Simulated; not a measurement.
Isoelectronic series with 44 electrons, each ion in its NIST ground configuration. Calculated with a radial shooting solver on a logarithmic mesh with Libxc functionals: scalar-relativistic Kohn-Sham, PBE, spin-polarised, spherical densities, finite nucleus; open shells are filled with parallel spins first (spin-orbit coupling, left out, can overturn this in heavy ions); Fermi nuclear charge, rms radius of each element as measured or else 0.836 A^(1/3) + 0.57 fm. Total energies (hartree) and orbital eigenvalues (eV) (* marks an orbital that is empty in some or all of the ions):

Ru: configuration [Kr] 4d7 5s1; E (hartree) -4530.74963; 5s down* -3.2626; 4d down -3.8385; 5s up* -4.7610
Ag3+: configuration [Kr] 4d8; E (hartree) -5313.52679; 5s down* -31.0233; 4d down -42.8741; 5s up* -31.7777
Sn6+: configuration [Kr] 4d8; E (hartree) -6167.28657; 5s down* -73.4407; 4d down -105.4878; 5s up* -74.3382
I9+: configuration [Kr] 4d8; E (hartree) -7092.68708; 5s down* -128.0586; 4d down -186.2802; 5s up* -129.0869
Ba12+: configuration [Kr] 4d8; E (hartree) -8090.7787; 5s down* -194.2496; 4d down -284.0578; 5s up* -195.4048
Pr15+: configuration [Kr] 4d8; E (hartree) -9162.8263; 5s down* -271.7942; 4d down -398.2922; 5s up* -273.0749
Sm18+: configuration [Kr] 4d8; E (hartree) -10310.2358; 5s down* -360.6446; 4d down -528.7085; 5s up* -362.0509
Tb21+: configuration [Kr] 4d8; E (hartree) -11534.7029; 5s down* -460.8528; 4d down -675.1543; 5s up* -462.3853
Er24+: configuration [Kr] 4d8; E (hartree) -12837.9075; 5s down* -572.5302; 4d down -837.5475; 5s up* -574.1904
Lu27+: configuration [Kr] 4d8; E (hartree) -14221.9337; 5s down* -695.8449; 4d down -1015.848; 5s up* -697.6348
W30+: configuration [Kr] 4d8; E (hartree) -15689.0714; 5s down* -831.0102; 4d down -1210.046; 5s up* -832.9321
Ir33+: configuration [Kr] 4d8; E (hartree) -17241.7038; 5s down* -978.2756; 4d down -1420.152; 5s up* -980.3324
Hg36+: configuration [Kr] 4d8; E (hartree) -18882.5759; 5s down* -1137.937; 4d down -1646.193; 5s up* -1140.131
Bi39+: configuration [Kr] 4d8; E (hartree) -20614.7809; 5s down* -1310.335; 4d down -1888.207; 5s up* -1312.671
Rn42+: configuration [Kr] 4d8; E (hartree) -22441.4582; 5s down* -1495.846; 4d down -2146.247; 5s up* -1498.329
Ac45+: configuration [Kr] 4d8; E (hartree) -24367.1824; 5s down* -1694.952; 4d down -2420.366; 5s up* -1697.585
U48+: configuration [Kr] 4d8; E (hartree) -26395.0549; 5s down* -1908.094; 4d down -2710.637; 5s up* -1910.882

Timing: 17 timed runs behind this took 0.25 to 5.9 s of wall time each (median 0.27 s), on one thread of Arm Neoverse N1. The hosts were shared with other jobs, which can slow a run.
